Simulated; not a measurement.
Values are calculated unless marked as measured or tabulated.
All-electron atom: Sg I in [Rn] 5f14 6d4 7s1.5 7p0.5 (fractional occupations, a model configuration).

Level of theory: scalar-relativistic Kohn-Sham, LDA (Slater exchange, Perdew-Wang correlation), spin-polarised, spherical densities, finite nucleus; open shells are filled with parallel spins first (spin-orbit coupling, left out, can overturn this in heavy ions); Fermi nuclear charge, rms radius 5.97 fm (estimated from 0.836 A^(1/3) + 0.57 fm) (a radial shooting solver on a logarithmic mesh with Libxc functionals).

Energy parts (Ry):
part                        energy
total                  -80870.5528
kinetic                102406.4488
electron-nucleus      -211428.5799
Hartree                 29342.3417
exchange-correlation    -1190.7633

Orbitals (lengths in bohr, moments of r in powers of bohr; <r^-3> diverges for s and p1/2; r(max) is where P^2 peaks; r(90%) holds 90 % of the orbital's charge):
orbital	occ.	eigenvalue (Ry)	r(90%)	<r^-3>	r(max)
1s up	1	-12170.11	0.0205	-	0.006082
1s down	1	-12170.10	0.0205	-	0.006082
2s up	1	-2412.415	0.0719	-	0.03816
2s down	1	-2412.409	0.0719	-	0.03816
2p up	3	-1881.419	0.0734	89150	0.03433
2p down	3	-1881.413	0.0734	89150	0.03433
3s up	1	-635.9520	0.175	-	0.1095
3s down	1	-635.9496	0.175	-	0.1095
3p up	3	-492.9767	0.189	22900	0.1162
3p down	3	-492.9742	0.189	22900	0.1162
3d up	5	-395.4671	0.179	2178	0.09576
3d down	5	-395.4631	0.179	2178	0.09576
4s up	1	-175.3927	0.362	-	0.2425
4s down	1	-175.3878	0.362	-	0.2425
4p up	3	-128.9932	0.403	6476	0.2668
4p down	3	-128.9884	0.403	6476	0.2668
4d up	5	-91.86122	0.425	575.9	0.2693
4d down	5	-91.85573	0.425	576.0	0.2693
4f up	7	-55.77775	0.422	134.5	0.2281
4f down	7	-55.77267	0.422	134.5	0.2281
5s up	1	-42.60310	0.711	-	0.4872
5s down	1	-42.59276	0.711	-	0.4872
5p up	3	-27.37985	0.821	1771	0.5514
5p down	3	-27.37007	0.821	1771	0.5515
5d up	5	-14.24685	0.958	135.1	0.6104
5d down	5	-14.23545	0.957	135.2	0.6104
5f up	7	-2.25190	1.34	19.70	0.7041
5f down	7	-2.22036	1.33	19.89	0.7034
6s up	1	-6.75250	1.53	-	0.9983
6s down	1	-6.69428	1.52	-	0.9963
6p up	3	-3.08086	1.98	290.9	1.221
6p down	3	-2.97185	1.96	298.8	1.214
6d up	4	-0.39753	3.58	9.173	1.743
6d down	0	-0.24018	3.84	9.042	1.721
7s up	1	-0.61680	4.26	-	2.494
7s down	0.5	-0.46797	4.54	-	2.535
7p up	0.5	-0.15177	7.02	18.49	3.738
7p down	0	-0.08127	8.57	11.25	4.210

The highest occupied level is 7p up at -2.065 eV. The configuration is held as typed, so some empty levels lie below it. Spin moment in Bohr magnetons: 5. The density falls to 0.001 e/bohr^3 at r = 4.89 bohr. The spin density at the nucleus is 338.2 e/bohr^3 (1s 0.4, 2s -3.2, 3s 1.2, 4s 1.2, 5s 0.4, 6s -81.6, 7s 419.6).

Cost: the run behind this needed 0.4 s (wall time) on one thread (processor not recorded).
